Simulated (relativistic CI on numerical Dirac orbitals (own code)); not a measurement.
Radial parameters of Lr XII

These numbers are calculated, not measured: Dirac-Coulomb-Breit CI, KLI orbitals optimised for each configuration, model QED (radiative potential, 1s self-energy scaled to tabulated hydrogen-like ionisation energies), unscaled Slater integrals (own radial code, finite nucleus).

Slater integrals F^k, G^k are unscaled and averaged over j, outside the closed core [Xe] 4f14 5d10 6p6; ζ comes from projecting the Hamiltonian with its Breit term on Σ l·s of the shell.

- 5f6.6s2: F^2(5f,5f) = 124030, F^4(5f,5f) = 83163, F^6(5f,5f) = 61961, ζ(5f) = 7902.8 cm⁻¹; <r>(5f) = 0.8221, <r^2>(5f) = 0.7773 (bohr units).
- 5f8: F^2(5f,5f) = 122430, F^4(5f,5f) = 81990, F^6(5f,5f) = 61038, ζ(5f) = 7647.3 cm⁻¹; <r>(5f) = 0.8323, <r^2>(5f) = 0.7977 (bohr units).
- 5f7.6s: F^2(5f,5f) = 123230, F^4(5f,5f) = 82578, F^6(5f,5f) = 61501, ζ(5f) = 7773.9, G^3(5f,6s) = 54453 cm⁻¹; <r>(5f) = 0.8272, <r^2>(5f) = 0.7874, <r>(6s) = 1.064, <r^2>(6s) = 1.256 (bohr units).

Averages of the first 7 configurations, taken without configuration mixing, which lowers the lowest level and can move excited configurations by several eV; other configurations of the list can lie among them:

```
Configuration  Parity  States  Average energy above the lowest level (eV)
      5f6.6s2    even    3003                                        17.3
          5f8    even    3003                                       120.5
       5f7.6s     odd    6864                                        68.0
   5f5.6s2.7s     odd    4004                                       103.4
  5f4.6s2.7s2    even    1001                                       197.5
   5f5.6s2.8s     odd    4004                                       153.2
      5f6.7s2    even    3003                                       292.4
```

Cost: the run behind this needed 1.4 s of wall time on one thread (processor not recorded).
